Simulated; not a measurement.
Reactions of GaH5N2O (`[NH2][Ga]([NH2])[OH]`).

Computed with an electronic-structure code on PBE0-D4/def2-TZVP structures; ΔE is electronic, products minus reactants. CBS: MP2 limit from def2 TZ/QZ plus the TZ coupled-cluster correction, frozen cores. This one scheme is used for every species, atoms too. Functionals use def2-TZVPP. No spin–orbit coupling; open shells (•) take unrestricted orbitals. Spin–orbit coupling would lower the free atoms: a little for O; clearly for Ga. Bonds to Ga are less sure, by a few kJ/mol each and by 10 to 20 or more in all where they break to atoms, as the def2 sets lack core-valence functions. Scalar relativity is left out up to krypton. One conformer a species, not always the lowest.

| reaction | CCSD/CBS(def2) (eV) | r2SCAN-D4 (eV) | PBE0-D4 (eV) | MP2/CBS(def2) (eV) | CCSD(T)/CBS(def2) (eV) |
| --- | --- | --- | --- | --- | --- |
| `[NH2][Ga]([NH2])[OH]` → Ga• + 5 H• + 2 N• + O• | 30.81 | 30.92 | 30.78 | 32.03 | 31.37 |
| `[NH2][Ga]([NH2])[OH]` + H₂O → `[NH2][Ga]([OH])[OH]` + NH₃ | -0.21 | -0.29 | -0.24 | -0.21 | -0.21 |
| `[NH2][Ga]([NH2])[OH]` + NH₃ → `[NH2][Ga]([NH2])[NH2]` + H₂O | 0.23 | 0.31 | 0.26 | 0.22 | 0.23 |
| `[NH2][Ga]([NH2])[OH]` + CH₄ → `[CH3][Ga]([NH2])[NH2]` + H₂O | 0.64 | 0.72 | 0.63 | 0.64 | 0.63 |
| `[NH2][Ga]([NH2])[OH]` + `CNC` → `C[N](C)[Ga]([NH2])[OH]` + NH₃ | 0.03 | 0.01 | 0.01 | -0.02 | 0.00 |

Largest T1 diagnostic: 0.013, for `[NH2][Ga]([OH])[OH]`.

Wall-clock times of runs on species here (3 to 15 atoms): PBE0-D4/def2-TZVPP single point (9 runs), 0.2 to 2.6 s each on 2 to 4 threads, plus one NVIDIA H100 GPU for one of the runs; PBE0-D4/def2-TZVP vibrational analysis (8 runs), 0.8 s to 1.8 min each on 2 to 4 threads. They ran on AMD EPYC 7R13 or Arm Neoverse V2 (where recorded). Some hosts and some GPUs were shared, so the times are rough. The program was a development build.
